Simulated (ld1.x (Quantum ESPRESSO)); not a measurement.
## Building the TM potential for Br (Z = 35) (LDA (PZ), fully relativistic).

bromine, norm-conserving Troullier–Martins (Kleinman–Bylander form), made with ld1.x (Quantum ESPRESSO) 7.5 (LDA (PZ), fully relativistic). Core [Ne], reference 3s2 3p6 3d10 4s2 4p4 (charge +1). Waves: 3s (bound): rc 0.55 bohr; 3p (bound): rc 0.85 bohr; 3d (bound): rc 1.10 bohr. Local part: all-electron potential smoothed inside 0.75 bohr (lloc = -1). Core correction: Bessel-smoothed model core, default radius (core density twice the valence density).

Open shells are filled in proportion to 2j + 1 (rel_dist='average').

Occupied shells without a wave of their own: 4p, 4s. They enter only through the test configuration that unscreens the potential, and ld1.x also counts them in the model core charge.

All-electron outer shells of the reference configuration (LDA (PZ), scalar-relativistic, ld1.x):

```tsv
shell	level (eV)	outermost node (bohr)	outermost maximum (bohr)
2p	-1539.16	–	0.13
3s	-248.42	0.23	0.48
3p	-184.43	0.21	0.48
3d	-78.20	–	0.43
4s	-30.59	0.67	1.39
4p	-17.64	0.70	1.62
```

Problem. Is a potential produced?

Solution. No. ld1.x (Quantum ESPRESSO) 7.5 stopped with "run_pseudo: Errors in PS-KS equation": the pseudo-atom solver did not find the valence states with the expected number of nodes, which is the usual sign of a ghost state. Before that it printed "Warning: n=3, l=1 expected 1 nodes, found 2".

Time and hardware: the calculation behind this lasted 1.5 s of wall time on one thread (processor not recorded).
